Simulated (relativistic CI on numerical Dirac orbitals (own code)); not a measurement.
Computed by Dirac-Coulomb-Breit CI, KLI orbitals optimised for each configuration, model QED (radiative potential, 1s self-energy scaled to tabulated hydrogen-like ionisation energies), unscaled Slater integrals (own radial code, finite nucleus).

The strongest absorption lines from the ground level of an ion, among the configurations computed and to levels below about 108000 eV (vacuum wavelength in Å, gf): 0.1148 (0.0081), 0.1161 (0.014), 0.1186 (0.03), 0.1191 (0.013), 0.1245 (0.079), 0.1258 (0.038), 0.1447 (0.37), 0.1504 (0.23).

Q: Which ion is it?
A. Rn LXXXIII
B. Au LXXVIII
C. Hf LXXI
D. Rn LXXXV

A: D. Rn LXXXV has 2 electrons and the ground level 1s2 1S_0; the strongest line goes to 1s.2p 1P°_1. The pattern of lines fixes the number of electrons, and along that sequence the line energies rise steadily with the charge (about as its square where n changes within one kind of shell, about linearly where n is kept but much faster in heavy ions where fine structure, which grows about as Z⁴, sets the gap, and irregularly where shells cross), which fixes Z. Configurations outside the model, such as inner-shell arrays, can give stronger lines. At this charge energies of transitions that change n are usually good to better than 1 %, and those within a shell (Δn = 0) to a few per cent.

LS names give the leading component of a level, which can be under half, so a name can repeat, a term be missing and a line seem to break the LS rules.

Run time: a run of the calculation behind this took 2.4 s of wall time on one thread (processor not recorded).
